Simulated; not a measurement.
Trial structure: Cl2H4OSi2 (intended: SMILES Cl[SiH2]O[SiH2]Cl), every atom displaced at random, sigma 0.30 A.

```xyz
9

Cl     3.1580    -0.6311     0.5942
Si     1.7700    -0.1145     0.5144
O      0.1360    -0.9194    -1.0537
Si    -1.3474     0.1162    -0.3586
Cl    -2.1665    -0.6752     1.7962
H      0.5018     0.0351     1.0228
H      1.2864     1.4176     0.1663
H     -1.5995     1.7576    -1.1949
H     -1.7387    -0.9864    -1.4866
```
Charge 0, spin multiplicity 1.

Problem. Where does a relaxation with PBE0/def2-TZVP, restricted as run take it?

Solution. After 31 energy evaluations the energy has fallen by 381.0 kcal/mol and the intended bonds are there. Against the start: Newly counted as bonds: Si2–O3 (2.40 → 1.63 Å), Si4–H8 (1.86 → 1.48 Å). The end point (C2): very flat minimum (lowest mode 18 cm⁻¹; its symmetry is not resolved).

Final geometry:
Distances (Å): Cl1–Si2 2.049, Si2–O3 1.627, Si2–H6 1.477, Si2–H7 1.475, O3–Si4 1.627, Si4–Cl5 2.049, Si4–H8 1.475, Si4–H9 1.477; angles (°): Cl1–Si2–O3 110.2, Cl1–Si2–H6 107.7, Cl1–Si2–H7 108.0, O3–Si2–H6 110.3, O3–Si2–H7 108.0, H6–Si2–H7 112.7, Si2–O3–Si4 148.0, O3–Si4–Cl5 110.2, O3–Si4–H8 108.0, O3–Si4–H9 110.3, Cl5–Si4–H8 108.0, Cl5–Si4–H9 107.7, H8–Si4–H9 112.7.

Bonds are judged by distance (1.2 times the sum of covalent radii, 1.32 for bridging hydrogen, 1.5 where pieces are held stiffly; atoms across a flat four-ring of two O, N, S or halogen bridges, and doubly bridged s-block atoms, are not joined).
